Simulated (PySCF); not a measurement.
An unknown gives this computed stick spectrum. Method used: PySCF 2.14.0, density-fitted response routines, TDDFT wB97X-D/def2-SVPD, vertical, gas phase, core orbitals frozen in the response. Geometries: PBE0-D3(BJ)/def2-SVP, one conformer each.

| state | E (eV) | f |
| --- | --- | --- |
| S1 | 5.80 | 0.0063 |
| S2 | 6.30 | 0.025 |
| S3 | 6.54 | 0.0069 |
| S4 | 7.04 | 0.0004 |
| S5 | 7.26 | 0.092 |
| S6 | 7.39 | 0.035 |
| S7 | 7.51 | 0.0049 |
| S8 | 7.60 | 0.0051 |
| S9 | 7.72 | 0.120 |
| S10 | 7.80 | 0.170 |

Question: Which candidate is it? All have the formula C4H12AlN.
A. `C1CC1[N@@H+]([AlH3-])C`
B. `C=CC[N@@H+](C)[AlH3-]`
C. `[NH3+][AlH2-][CH]1CCC1`

Answer: C. Its S1, at 5.80 eV, is the lowest among the candidates; the nearest of the others has S1 at 6.64 eV. S1 is HOMO→LUMO (85%). Löwdin shares by element: HOMO carbon 53% or more, aluminium 19% (atoms not listed hold the other 28%); LUMO aluminium 35%, hydrogen 26% or more, nitrogen 13% (atoms not listed hold the other 26%). At the same level the other candidates give, for their lowest levels:
- `C=CC[N@@H+](C)[AlH3-]`: 6.64 eV (f 0.007); 6.73 eV (f 0.017); 7.33 eV (f 0.303); 7.42 eV (f 0.022); 7.52 eV (f 0.124); T1 4.48 eV; HOMO -9.26, LUMO 1.09 eV
- `C[N@H+]([AlH3-])C1CC1`: 6.70 eV (f 0.009); 6.88 eV (f 0.027); 7.39 eV (f 0.045); 7.48 eV (f 0.113); 7.68 eV (f 0.041); T1 6.43 eV; HOMO -9.19, LUMO 1.72 eV

Shape of the structure used: `[NH3+:1][AlH2-:2][CH:3]1[CH2:4][CH2:5][CH2:6]1`: N1–Al2–C3–C4 -132°.
Triplets come from the Tamm–Dancoff approximation.

Run times: 3 timed runs behind this (TDDFT wB97X-D/def2-SVPD; inputs of 18 atoms) took 3.4 to 4 min of wall time each, on one thread (processor not recorded).
